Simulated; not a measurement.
Kinetic energies: the exact non-interacting value of the Kohn-Sham orbitals and orbital-free approximations, as 100 (|E| - |E exact|)/|E exact|, negative where the magnitude is too small. Species: Sr+ [Kr] 5s1; Yb [Xe] 4f14 6s2; Fr4+ [Hg] 6p3; Sr36+ [He]; Gd3+ [Xe] 4f7. Calculated with a radial shooting solver on a logarithmic mesh with Libxc functionals: non-relativistic Kohn-Sham, exchange-only LDA, spin-polarised, spherical densities, point nucleus. Every spin shell is full or empty, so the densities are truly spherical. Functionals are evaluated on that one density, not self-consistently.

exact (hartree): Sr+ 3125.82; Yb 13380.9; Fr4+ 22457.8; Sr36+ 1417.02; Gd3+ 10809.4
Thomas-Fermi: Sr+ -5.77; Yb -4.89; Fr4+ -4.48; Sr36+ -8.32; Gd3+ -4.99
TF + vW/9: Sr+ -0.71; Yb -0.78; Fr4+ -0.66; Sr36+ +2.80; Gd3+ -0.74
LC94: Sr+ +0.05; Yb -0.06; Fr4+ +0.04; Sr36+ +2.28; Gd3+ -0.01
APBEK: Sr+ +0.12; Yb -0.03; Fr4+ +0.06; Sr36+ +2.13; Gd3+ +0.02
Perdew 92: Sr+ -0.70; Yb -0.77; Fr4+ -0.65; Sr36+ +2.82; Gd3+ -0.73
LKT: Sr+ +21.30; Yb +16.67; Fr4+ +15.42; Sr36+ +62.66; Gd3+ +17.36
PG1: Sr+ +16.81; Yb +13.00; Fr4+ +12.01; Sr36+ +55.35; Gd3+ +13.56
DePristo-Kress: Sr+ -0.07; Yb -0.26; Fr4+ -0.19; Sr36+ +2.99; Gd3+ -0.21
Ernzerhof: Sr+ -0.38; Yb -0.55; Fr4+ -0.46; Sr36+ +6.75; Gd3+ -0.50

Cost: 5 timed runs behind this took 0.04 to 0.29 s of wall time each (median 0.22 s), on one thread (processor not recorded).
